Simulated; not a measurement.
Species: Hs. Configuration: [Rn] 5f14 6d6 7s2.

Calculated with a radial shooting solver on a logarithmic mesh with Libxc functionals: Dirac Kohn-Sham, PBEsol, spin-unpolarised, spherical densities, point nucleus; open shells fill j = l - 1/2 first.

Energy parts (hartree):
part                        energy
total                  -42955.1197
kinetic                 59988.6042
electron-nucleus      -117794.5476
Hartree                 15495.5951
exchange-correlation     -644.7714

Orbitals (lengths in bohr, moments of r in powers of bohr; <r^-3> diverges for s and p1/2):
orbital  occ.  eigenvalue (hartree)      <r>  <r^-3>       <r^4>      <r^2>
1s1/2       2             -6410.610  0.01045       -   7.722e-08  0.0001582
2s1/2       2             -1279.618  0.04297       -   9.528e-06   0.002268
2p1/2       2             -1238.239  0.03383       -   5.142e-06   0.001495
2p3/2       4             -912.5526  0.04656   64310  0.00001386   0.002648
3s1/2       2             -338.8442   0.1135       -   0.0003425    0.01493
3p1/2       2             -320.4392   0.1056       -   0.0002819    0.01318
3p3/2       4             -242.3138   0.1283   17170   0.0005766    0.01918
3d3/2       4             -215.8771   0.1095    3103   0.0003498    0.01409
3d5/2       6             -201.9853   0.1158    2132   0.0004211    0.01562
4s1/2       2             -94.48821   0.2439       -    0.006506    0.06742
4p1/2       2             -85.91115   0.2403       -    0.006384    0.06602
4p3/2       4             -63.98314   0.2823    4939     0.01187    0.09062
4d3/2       4             -51.27857   0.2742   867.1     0.01142    0.08664
4d5/2       6             -47.62095   0.2856   575.2     0.01331    0.09376
4f5/2       6             -30.90359   0.2656   154.4     0.01130    0.08154
4f7/2       8             -29.84459   0.2709   140.9     0.01213    0.08471
5s1/2       2             -23.39805   0.4867       -     0.09783     0.2652
5p1/2       2             -19.71723   0.4977       -      0.1096     0.2786
5p3/2       4             -13.62811   0.5825    1362      0.2053     0.3811
5d3/2       4              -8.45324   0.6226   212.3      0.2857     0.4398
5d5/2       6              -7.57949   0.6493   137.6      0.3383     0.4781
6s1/2       2              -3.82429    1.025       -       1.951      1.173
6p1/2       2              -2.60181    1.113       -       2.820      1.390
5f5/2       6              -1.61565   0.7944   25.02      0.9807     0.7424
6p3/2       4              -1.47923    1.368   231.0       6.634      2.106
5f7/2       8              -1.45086   0.8154   22.28       1.103     0.7834
7s1/2       2              -0.28118    2.785       -       123.3      8.807
6d3/2       4              -0.22162    2.003   17.96       43.61      4.757
6d5/2       2              -0.15271    2.208   10.24       69.70      5.853
7p1/2       0              -0.08553    3.771       -       506.9      16.67

The highest occupied level is 6d5/2 at -4.155 eV. The density falls to 0.001 e/bohr^3 at r = 4.61 bohr. For comparison, the ionisation energy in NIST's Atomic Spectra Database is 7.6 eV (semi-empirical). In exact Kohn-Sham theory the highest level is minus the ionisation energy, but local and semilocal functionals leave it too shallow, through self-interaction and a potential that decays too fast; potentials with the right tail come closer.

Beside tabulated values, note that spin-unpolarised runs miss the spin-polarisation part of the exchange energy of open shells.

The calculation behind this took 0.26 s of wall time on one thread (processor not recorded).
